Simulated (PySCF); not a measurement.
These are PBE-D3(BJ)/def2-TZVP // B3LYP-D3(BJ)/def2-TZVP run with PySCF values and carry that method's errors. All species are isolated molecules in the gas phase. 

Reference species (SMILES): `CC(=C)C#C` (neutral, multiplicity 1).

- HOMO–LUMO gap: 4.27 eV
- dipole moment: 0.55 D

Changed species: `C=C=C=CC`.

Problem. Give the shifts of the HOMO–LUMO gap and dipole moment.

Solution. the HOMO–LUMO gap falls by 0.72 eV, to 3.55 eV; the dipole moment rises by 0.25 D, to 0.80 D.
